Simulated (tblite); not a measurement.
Species: C₂H₇FNSi₂ (doublet state).
Z-matrix (Å and degrees, GFN2-xTB geometry), rows numbered from 1:
```
C 
N   1  1.2605
Si  2  1.6989  1  136.65
F   3  1.6309  2  115.16  1   -27.99
Si  3  2.2856  2  111.19  1    89.33
C   5  1.9036  3  115.00  2    83.46
H   1  1.0917  2  124.61  3     8.96
H   1  1.0859  2  119.06  3  -171.92
H   3  1.4530  2  103.94  1  -140.49
H   5  1.4797  3  120.43  2   -45.48
H   6  1.0868  5  111.62  3    48.93
H   6  1.0879  5  110.79  3   -70.76
H   6  1.0860  5  111.62  3   169.45
```

The geometry is computed with GFN2-xTB (gas phase). This method treats the open shell by occupation alone, without spin polarisation.

Masses are those of the commonest isotopes; rigid-rotor values at the optimised geometry. The values belong to one conformer with, in the numbering `[CH2:1]=[N:2][Si@@H:3]([F:4])[SiH:5][CH3:6]`, C1–N2–Si3–F4 -28°, N2–Si3–Si5–C6 83°.

**Question.** What are A, B and C (MHz)?

**Answer.** Ia = 154.59, Ib = 368.17, Ic = 452.97 u·Å²; 505379 MHz·u·Å²/I gives A = 3269, B = 1373, C = 1116 MHz.

**Question.** What kind of rotor is it?

**Answer.** An asymmetric top: κ = (2 × 1373 − 3269 − 1116)/(3269 − 1116) = -0.76.

**Question.** Is it planar, by Δ = Ic − Ia − Ib?

**Answer.** Not planar: Δ = Ic − Ia − Ib = -69.79 u·Å². For a rigid frame Δ = −2 Σ m c², so Σ m c² = 34.90 u·Å² lies off the ab plane: 11.72 from hydrogen and 23.18 from heavier atoms. The atom farthest from that plane is 1.93 Å away.

**Question.** Give the other two planar moments, Paa and Pbb, and the rms extents of the mass along the axes.

**Answer.** Paa = Σ m a² = (Ib + Ic − Ia)/2 = 333.28 and Pbb = Σ m b² = (Ia + Ic − Ib)/2 = 119.70 u·Å². With the mass M = 120.01 u, the rms extents √(P/M) along a, b and c are 1.67, 1.00, 0.54 Å.

**Question.** Where do the levels up to J = 4 lie, in MHz?

**Answer.** Above 0(0,0):
J = 1: 1(0,1) 2488, 1(1,1) 4385, 1(1,0) 4642
J = 2: 2(0,2) 7441, 2(1,2) 9105, 2(1,1) 9875, 2(2,1) 15565, 2(2,0) 15589
J = 3: 3(0,3) 14810, 3(1,3) 16170, 3(1,2) 17710, 3(2,2) 23030, 3(2,1) 23150, 3(3,1) 33169, 3(3,0) 33170
J = 4: 4(0,4) 24531, 4(1,4) 25564, 4(1,3) 28124, 4(2,3) 32964, 4(2,2) 33316, 4(3,2) 43167, 4(3,1) 43177, 4(4,1) 57301, 4(4,0) 57301
The levels of one J sum to (2J + 1)J(J + 1)(A + B + C)/3.

For this open shell read J as N, the rotation without spin; fine and hyperfine splittings come on top. Its GFN2-xTB frequencies are all real (lowest 27 cm⁻¹). These are rigid-rotor constants of the computed structure; measured ground-state constants (B0) also hold zero-point vibration.

Wall time of the runs with 13 atoms in the input: GFN2-xTB harmonic vibrations run, 0.43 s; GFN2-xTB geometry optimisation, 1.4 s. They ran on one thread of Arm Neoverse V1. The times give a sense of scale, and aren't a controlled comparison. The hosts were shared with other jobs.
